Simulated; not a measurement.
Reactions of `Cc1cc(C)cc(C)c1`.

Program: an electronic-structure code. Geometries: PBE0-D4/def2-TZVP. ΔE: electronic, gas phase. CCSD(T)/CBS adds triple-zeta CCSD(T) − MP2 to the extrapolated MP2 energy (def2 sets, frozen cores). This one scheme is used for every species, atoms too. For atomizations the MP2-based limit and the directly extrapolated one differ by several kJ/mol either way, and by 10 to 25 for some Ge, Se and Sn compounds, so smaller differences from it don't rank the levels. DFT in def2-TZVPP. Open shells (•) are unrestricted, without spin–orbit coupling. Spin–orbit coupling would lower the free atoms: a little for C. Elements past krypton have def2 core potentials. Bonds to Br, Mg, Se, Zr are less sure, by a few kJ/mol each and by 10 to 20 or more in all where they break to atoms, as the def2 sets lack core-valence functions. Scalar relativity is left out up to krypton. One conformer a species, not always the lowest. Close contacts that the SMILES don't draw, and that count in the energies: H···Zr 2.72 Å in `C[Se][Zr]([F])([F])[Cl]`.

| reaction | ωB97M-V (kJ/mol) |
| --- | --- |
| `Cc1cc(C)cc(C)c1` → 9 C• + 12 H• | 9473 |
| `Cc1cc(C)cc(C)c1` + `CN[SiH](N)F` → `CN(C)[SiH](N)F` + `Cc1cccc(C)c1` | 35 |
| `Cc1cc(C)cc(C)c1` + `[CH3][Mg][OH]` → `C[CH2][Mg][OH]` + `Cc1cccc(C)c1` | 34 |
| `Cc1cc(C)cc(C)c1` + `C[Si](O)(O)Br` → `CO[Si](C)(O)Br` + `Cc1cccc(C)c1` | 62 |
| `Cc1cc(C)cc(C)c1` + H₂O → `Cc1cc(C)cc(O)c1` + CH₄ | 14 |
| `Cc1cc(C)cc(C)c1` + `[F][Zr]([F])([Cl])[SeH]` → `C[Se][Zr]([F])([F])[Cl]` + `Cc1cccc(C)c1` | 18 |
| `Cc1cc(C)cc(C)c1` → `CCc1cccc(C)c1` | 9 |
| `Cc1cc(C)cc(C)c1` → `[CH2]` (triplet) + `Cc1cccc(C)c1` | 447 |
| `Cc1cc(C)cc(C)c1` + H₂ → `Cc1cccc(C)c1` + CH₄ | -60 |
| `Cc1cc(C)cc(C)c1` → `CCCc1ccccc1` | 17 |

**Question.** Give the CCSD(T)/CBS values in the same order. (Best estimate.)

**Answer.** The program gave: 9427, 36, 33, 64, 26, 15, 8, 444, -59, 15 kJ/mol.

Largest T1 diagnostic: 0.016, for `[F][Zr]([F])([Cl])[SeH]`.

Wall-clock times of runs on species here (2 to 21 atoms): PBE0-D4/def2-TZVPP single point (17 runs), 0.05 to 5.5 s each on 2 to 4 threads, plus one NVIDIA H100 GPU for 8 of the runs; PBE0-D4/def2-TZVP vibrational analysis (10 runs), 0.15 s to 2.2 min each on 2 to 4 threads, plus one NVIDIA H100 GPU for 2 of the runs. They ran on various AMD EPYC, Arm Neoverse and Intel Xeon processors (where recorded). Some hosts and some GPUs were shared with other jobs. The program was a development build.
